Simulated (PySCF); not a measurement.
Field gradients from PBE0/pcSseg-1 densities (PySCF, non-relativistic) at GFN2-xTB geometries, isolated species, one conformer each; χzz is the principal value of largest magnitude, with Q(14N) = 0.02044 b, Q(17O) = −0.0256 b. GFN2-xTB bond lengths can be off by several hundredths of an ångström, more for odd bonds, and the gradients follow them. These gradients aren't converged with respect to the basis.

These 14N couplings (χzz in MHz, η) are listed in rising order: (-6.120, 0.14); (-5.299, 0.55); (-4.984, 0.45); (-4.461, 0.36); (-3.898, 0.20); (-3.077, 0.44). Assign them to: N1 (silicon-bound nitrogen) in `[NH2:1][SiH2:2][O:3][Si@@H:4]1[CH:5]=[CH:6][SiH2:7][NH:8]1`; the amide nitrogen of `CC(=O)[SiH2]NC=O`; N4 (silicon-bound nitrogen) in `[CH:1]#[C:2][CH2:3][NH:4][SiH2:5][NH2:6]`; N2 (secondary amine nitrogen) in `[CH3:1][NH:2][CH2:3][SiH2:4][C:5]#[N:6]`; N6 (C=N nitrogen) in `[H]/[N:6]=[CH:5]\[SiH2:4]/[CH:3]=[N:2]/[CH3:1]`; the two-coordinate ring nitrogen of `CS(=O)(=O)c1ccc[n-]1`.

-6.120 MHz, η 0.14: N2 (secondary amine nitrogen) in `[CH3:1][NH:2][CH2:3][SiH2:4][C:5]#[N:6]`; -5.299 MHz, η 0.55: N6 (C=N nitrogen) in `[H]/[N:6]=[CH:5]\[SiH2:4]/[CH:3]=[N:2]/[CH3:1]`; -4.984 MHz, η 0.45: N4 (silicon-bound nitrogen) in `[CH:1]#[C:2][CH2:3][NH:4][SiH2:5][NH2:6]`; -4.461 MHz, η 0.36: N1 (silicon-bound nitrogen) in `[NH2:1][SiH2:2][O:3][Si@@H:4]1[CH:5]=[CH:6][SiH2:7][NH:8]1`; -3.898 MHz, η 0.20: the two-coordinate ring nitrogen of `CS(=O)(=O)c1ccc[n-]1`; -3.077 MHz, η 0.44: the amide nitrogen of `CC(=O)[SiH2]NC=O`.

Question: Rank these 17O sites by the size of the quadrupole coupling, smallest first.
A. The sulfonyl oxygen of `CS(=O)(=O)c1ccc[n-]1`
B. The ketone oxygen of `O=C(/C=C\C(Cl)Cl)CC[SiH3]`
C. O3 (carbonyl oxygen) in `[CH3:1][C:2](=[O:3])[SiH2:4][NH:5][CH:6]=[O:7]`
D. The siloxane oxygen of `N[SiH2]O[Si@@H]1C=C[SiH2]N1`
E. The silyl ether oxygen of `CO[Si@@H](CCl)CCCl`

Answer: D (6.091 MHz), A (8.800 MHz), E (10.29 MHz), B (10.81 MHz), C (12.24 MHz).

All sites together:

```
nucleus                                                                                       site  Vzz (au)     η  χzz (MHz)
    14N  N1 (silicon-bound nitrogen) in [NH2:1][SiH2:2][O:3][Si@@H:4]1[CH:5]=[CH:6][SiH2:7][NH:8]1    -0.929  0.36     -4.461
    14N                                                     the amide nitrogen of CC(=O)[SiH2]NC=O    -0.641  0.44     -3.077
    14N                    N4 (silicon-bound nitrogen) in [CH:1]#[C:2][CH2:3][NH:4][SiH2:5][NH2:6]    -1.038  0.45     -4.984
    14N                   N2 (secondary amine nitrogen) in [CH3:1][NH:2][CH2:3][SiH2:4][C:5]#[N:6]    -1.274  0.14     -6.120
    14N                        N6 (C=N nitrogen) in [H]/[N:6]=[CH:5]\[SiH2:4]/[CH:3]=[N:2]/[CH3:1]    -1.103  0.55     -5.299
    14N                                   the two-coordinate ring nitrogen of CS(=O)(=O)c1ccc[n-]1    -0.812  0.20     -3.898
    17O                     O3 (carbonyl oxygen) in [CH3:1][C:2](=[O:3])[SiH2:4][NH:5][CH:6]=[O:7]    -2.034  0.56      12.24
    17O                                                the sulfonyl oxygen of CS(=O)(=O)c1ccc[n-]1     1.463  0.10     -8.800
    17O                                               the silyl ether oxygen of CO[Si@@H](CCl)CCCl     1.711  0.36     -10.29
    17O                                             the ketone oxygen of O=C(/C=C\C(Cl)Cl)CC[SiH3]    -1.798  0.36      10.81
    17O                                         the siloxane oxygen of N[SiH2]O[Si@@H]1C=C[SiH2]N1     1.013  0.07     -6.091
```

Timing: 8 timed runs behind this (PBE0/pcSseg-1 NMR shielding; inputs of 14 to 20 atoms) took 14 s to 1.9 min of wall time each (median 33 s), on one thread of Arm Neoverse N1 or Arm Neoverse V1 (where recorded). Some hosts were shared with other jobs, which can slow a run.
